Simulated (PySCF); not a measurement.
## Excitation energy of Th by level of theory

Th [Rn] 6d2 7s2 (3F) → Th [Rn] 5f1 6d2 7s1 (high-spin determinant), as a difference of total energies. Calculation: PySCF 2.14, in cc-pVDZ-X2C; scalar relativity by spin-free X2C-1e. The calculations carry no spin-orbit coupling.

```tsv
method	excitation energy (cm⁻¹)
LDA	10227
PBE	7571.7
PBE0	9376.7
r2SCAN	4809.6
```

The basis was made for the ground configuration and has no added diffuse functions, so the excitation energy can come out too high.

One determinant can mix LS terms or lose the atom's symmetry, so its energy needn't be that of a pure term.
